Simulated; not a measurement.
A set of 12 reactions (isomerisation), with CCSD(T)/CBS values in kJ/mol:

```json
{"reaction": "`C[C@H]1O[C@H](S)S1` → `COC(=S)SC`", "ΔE": "-39.9"}
{"reaction": "`I[SiH]1C=CN1` → `C=C1N[SiH]1I`", "ΔE": "93.1"}
{"reaction": "`C=C[SiH](C)O` → `C=CCO[SiH3]`", "ΔE": "133.8"}
{"reaction": "`CCCCC=O` → `CCCC(C)=O`", "ΔE": "-28.3"}
{"reaction": "`C[S][Al]([OH])[SiH3]` → `C[O][AlH][SiH2]S`", "ΔE": "106.7"}
{"reaction": "`C/C=C\\C` → `C=CCC`", "ΔE": "5.3"}
{"reaction": "`[CH2]1C[SiH2][AlH]1` → `[CH2]1[AlH][CH2][SiH2]1`", "ΔE": "-86.8"}
{"reaction": "`F[Si@H]1C[C@@H]1Cl` → `F[C@H]1C[Si@@H]1Cl`", "ΔE": "68.9"}
{"reaction": "`C[C](C)([GaH2])CO` → `[GaH3-][O+]1CCCC1`", "ΔE": "31.0"}
{"reaction": "`C[SiH2][Al]1[CH2][SiH2]1` → `C[C@@H]1[AlH][Si@H]1[SiH3]`", "ΔE": "50.2"}
{"reaction": "`B[SiH2]OCC` → `BCC(O)[SiH3]`", "ΔE": "82.7"}
{"reaction": "`BCC(B)O` → `BB(C)OC`", "ΔE": "-163.6"}
```

Gas-phase electronic energies from the program, PBE0-D4/def2-TZVP geometries. CCSD(T)/CBS adds triple-zeta CCSD(T) − MP2 to the extrapolated MP2 energy (def2 sets, frozen cores). DFT in def2-TZVPP. B3LYP here is the variant with VWN-RPA as its local correlation; programs differ in this. def2 core potentials past Kr. For Ga, I outer-core shells are correlated without core-valence functions, which leaves a few kJ/mol of doubt a bond. Scalar relativity is left out up to krypton. One conformer a species, not always the lowest. Close contacts that the SMILES don't draw, and that count in the energies: O···Ga 2.22 Å in `C[C](C)([GaH2])CO`.

**Question.** Give the mean, mean absolute and largest difference (level minus CCSD(T)/CBS, kJ/mol) for: PBE-D4, r2SCAN-D4, PBE0-D4, ωB97X-V, ωB97M-V, B2PLYP, r2SCAN, B3LYP, HF/def2-TZVPP, SCS-MP2/def2-TZVPP, MP2/def2-QZVPP, HF/CBS(def2), MP2/CBS(def2), CCSD/CBS(def2). (An estimate is asked.)

**Answer.** Computed: 
```json
{"level": "PBE-D4", "mean": "-4.7", "mean absolute": "7.7", "largest": "-16.2"}
{"level": "r2SCAN-D4", "mean": "-4.7", "mean absolute": "6.1", "largest": "-21.6"}
{"level": "PBE0-D4", "mean": "-2.4", "mean absolute": "4.5", "largest": "-13.0"}
{"level": "ωB97X-V", "mean": "-2.6", "mean absolute": "4.9", "largest": "-14.5"}
{"level": "ωB97M-V", "mean": "-2.6", "mean absolute": "3.4", "largest": "-8.0"}
{"level": "B2PLYP", "mean": "-3.7", "mean absolute": "5.1", "largest": "-16.0"}
{"level": "r2SCAN", "mean": "-4.7", "mean absolute": "6.2", "largest": "-21.6"}
{"level": "B3LYP", "mean": "-5.6", "mean absolute": "8.6", "largest": "-18.9"}
{"level": "HF/def2-TZVPP", "mean": "-3.3", "mean absolute": "9.6", "largest": "-27.7"}
{"level": "SCS-MP2/def2-TZVPP", "mean": "-1.0", "mean absolute": "2.2", "largest": "-7.0"}
{"level": "MP2/def2-QZVPP", "mean": "0.6", "mean absolute": "4.2", "largest": "-8.4"}
{"level": "HF/CBS(def2)", "mean": "-3.4", "mean absolute": "9.9", "largest": "-28.8"}
{"level": "MP2/CBS(def2)", "mean": "1.1", "mean absolute": "5.1", "largest": "9.8"}
{"level": "CCSD/CBS(def2)", "mean": "0.6", "mean absolute": "1.9", "largest": "7.4"}
```

The largest T1 diagnostic in the set is 0.016, for `COC(=S)SC` (customary mark 0.02).

CCSD(T)/CBS is a level of theory with its own doubt, and the functionals carry their triple-zeta basis error, so these figures describe this set and don't rank the functionals.

Wall-clock times of runs on species here (9 to 17 atoms): PBE-D4/def2-TZVPP single point (24 runs), 1.7 to 15 s each on 2 to 4 threads, plus one NVIDIA H100 GPU for 6 of the runs; r2SCAN-D4/def2-TZVPP single point (24 runs), 2.4 to 14 s each on 2 to 4 threads, plus one NVIDIA H100 GPU for 6 of the runs; B97M-V/def2-TZVPP single point (10 runs), 5.5 to 16 s each on 2 to 4 threads, plus one NVIDIA H100 GPU for 2 of the runs; wB97M-V/def2-TZVPP single point (24 runs), 3.2 to 22 s each on 2 to 4 threads, plus one NVIDIA H100 GPU for 6 of the runs; PBE0-D4/def2-TZVP relaxation (24 runs), 12 s to 2.6 min each on 2 to 4 threads, plus one NVIDIA H100 GPU for 6 of the runs; PBE0-D4/def2-TZVP vibrational analysis (8 runs), 96 s to 5.1 min each on 2 to 4 threads. They ran on various AMD EPYC, Arm Neoverse and Intel Xeon processors (where recorded). Some hosts and some GPUs were shared, and the program was a development build.
